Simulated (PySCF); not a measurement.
Computed with PySCF with PBE-D3(BJ)/def2-TZVP // BP86-D3(BJ)/def2-SVP. Gas-phase values, no solvent. 

Reference species: [Nb(Cl)5] (neutral, multiplicity 1).

```json
{
  "mean_distance_from_the_central_atom_to_its_bonded_neighbours": "2.309 Å",
  "charge on the central atom (Mulliken)": "1.11 e",
  "coordination_number": "5"
}
```

After one change: the mean distance from the central atom to its bonded neighbours drops by 0.106 Å; the charge on the central atom (Mulliken) falls by 0.07 e; the coordination number hardly moves.

**Question.** Which change was made? The new species is one of these.
(A) [Nb(Cl)4(CH3)]
(B) [Nb(Cl)3(CH3)2]
(C) [Nb(Cl)2(CH3)3]
(D) [Nb(Cl)(CH3)4]

**Answer.** D, [Nb(Cl)(CH3)4]
